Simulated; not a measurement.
The numbers below are computed, except where a source is named.
Ac70+, configuration [Ar] 4s1 (not the ground configuration). Code: a radial shooting solver on a logarithmic mesh with Libxc functionals. Model: Dirac Kohn-Sham, PBE, spin-unpolarised, spherical densities, finite nucleus; Fermi nuclear charge, rms radius 5.6697 fm.

Normalised radial functions P(r) = r R(r) (large component), r in bohr:

| r | 2s1/2 | 3s1/2 | 3d5/2 |
|---|---|---|---|
| 0.000803 | 0.9121 | 0.4700 | 0.0000 |
| 0.001013 | 1.0652 | 0.5485 | 0.0001 |
| 0.001277 | 1.2361 | 0.6359 | 0.0001 |
| 0.001611 | 1.4229 | 0.7311 | 0.0002 |
| 0.002031 | 1.6212 | 0.8317 | 0.0004 |
| 0.002562 | 1.8229 | 0.9329 | 0.0009 |
| 0.00323 | 2.0143 | 1.0275 | 0.0017 |
| 0.004074 | 2.1749 | 1.1040 | 0.0032 |
| 0.005179 | 2.2771 | 1.1470 | 0.0063 |
| 0.006531 | 2.2737 | 1.1316 | 0.0119 |
| 0.008237 | 2.1210 | 1.0339 | 0.0224 |
| 0.01039 | 1.7672 | 0.8263 | 0.0416 |
| 0.0131 | 1.1672 | 0.4865 | 0.0761 |
| 0.01652 | 0.3018 | 0.0100 | 0.1362 |
| 0.02083 | -0.7964 | -0.5727 | 0.2381 |
| 0.02628 | -2.0164 | -1.1751 | 0.4037 |
| 0.03314 | -3.1583 | -1.6434 | 0.6590 |
| 0.04212 | -3.9784 | -1.7669 | 1.0407 |
| 0.05312 | -4.1783 | -1.3395 | 1.5240 |
| 0.067 | -3.7104 | -0.3193 | 2.0730 |
| 0.08449 | -2.7382 | 1.0804 | 2.5721 |
| 0.1066 | -1.6276 | 2.3637 | 2.8469 |
| 0.1344 | -0.7449 | 2.9644 | 2.7304 |
| 0.1695 | -0.2470 | 2.6372 | 2.1869 |
| 0.2137 | -0.0549 | 1.6977 | 1.3977 |
| 0.2695 | -0.0074 | 0.7651 | 0.6731 |
| 0.3426 | -0.0005 | 0.2151 | 0.2170 |
| 0.4321 | 0.0000 | 0.0373 | 0.0459 |
| 0.5449 | 0.0000 | 0.0034 | 0.0055 |
| 0.6872 | 0.0000 | 0.0001 | 0.0003 |
| 0.8667 | 0.0000 | 0.0000 | 0.0000 |

2s1/2: eigenvalue -25425 eV, 1 radial node at r = 0.0177 bohr, <r> = 0.0590 bohr, 90 % of the charge inside 0.0930 bohr. 3s1/2: eigenvalue -9929.0 eV, 2 radial nodes at r = 0.0166, 0.0709 bohr, <r> = 0.146 bohr, 90 % of the charge inside 0.214 bohr. 3d5/2 (empty): eigenvalue -8286.2 eV, 0 radial nodes, <r> = 0.133 bohr, 90 % of the charge inside 0.202 bohr.

The calculation behind this took 0.09 s of wall time on one thread (processor not recorded).
